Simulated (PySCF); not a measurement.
## Telling isomers of C3H10N2O2Si3 apart by NMR

- GFN2-xTB geometry
- shieldings: GIAO PBE0/pcSseg-1
- code: PySCF
- one averaged value for each set of equivalent atoms, non-relativistic, no solvent model, one conformer

References, each an isolated molecule treated in the same way: 1H and 13C against TMS. Where no couplings were computed, multiplicities follow the n + 1 count of equivalent neighbours, and m marks all less simple cases (inequivalent or close neighbours, rings, F or P nearby). Acid and N–H amide carbonyl carbons lie up to 10 ppm further downfield in solution (hydrogen bonding). Shifts are as computed. Against solution values, carbons near 30 ppm lie about +3 ppm off and those near 130 ppm about +5 ppm. Of 1211 compounds with measured shifts, 218 miss one by over three times the rms of a fit or turn the order of signals round; such compounds aren't used in these exercises. OH and NH positions are gas-phase values without hydrogen bonding to other molecules.

(1) Tabulate the signals of `[SiH3]O[SiH2]O[SiH2]n1ccnc1`, `O=CN[SiH2]O[Si@H]1C=C[SiH2]N1` and their relative energies.

(2) What is the quickest way to tell [SiH3]O[SiH2]O[SiH2]n1ccnc1 from O=CN[SiH2]O[Si@H]1C=C[SiH2]N1?

## Answers

(1) 
```json
{"SMILES": "[SiH3]O[SiH2]O[SiH2]n1ccnc1", "carbon types": "3×CH", "δC": "141.9, 139.6, 122.4", "δH": "7.64 (m, 1H), 7.45 (m, 1H), 7.16 (m, 1H), 5.60 (s, 2H), 5.03 (s, 2H), 4.49 (s, 3H)", "E rel. (kcal/mol)": "0.0"}
{"SMILES": "O=CN[SiH2]O[Si@H]1C=C[SiH2]N1", "carbon types": "3×CH", "δC": "167.7, 157.5, 156.7", "δH": "8.33 (s, 1H), 7.51 (m, 1H), 7.41 (m, 1H), 5.63 (m, 1H), 5.54 (m, 1H), 5.51 (m, 1H), 5.27 (m, 1H), 5.16 (m, 1H), 4.47 (br s, 1H), 0.40 (br s, 1H)", "E rel. (kcal/mol)": "2.8"}
```

Energies are electronic energies at PBE0/pcSseg-1 on these geometries, without zero-point or thermal terms, each for the one conformer computed, which needn't be the lowest.

(2) Both give the same number of carbon signals, with the same numbers of each carbon type, so the positions decide. The first has an aromatic CH next to a ring nitrogen at 122.4 ppm, the second an amide carbonyl carbon (CH) at 167.7 ppm. Their most deshielded carbons lie at 141.9 and 167.7 ppm. In the proton spectra the most deshielded non-exchanging signals are 7.64 (m, 1H) and 8.33 (s, 1H).

Time and hardware: of two timed runs behind this (PBE0/pcSseg-1 NMR shielding; inputs of 20 atoms), the shorter took 61 s of wall time and the longer 3.5 min, on one thread of Intel Xeon at 2.7 GHz (where recorded). Some hosts were shared, so the times are rough.
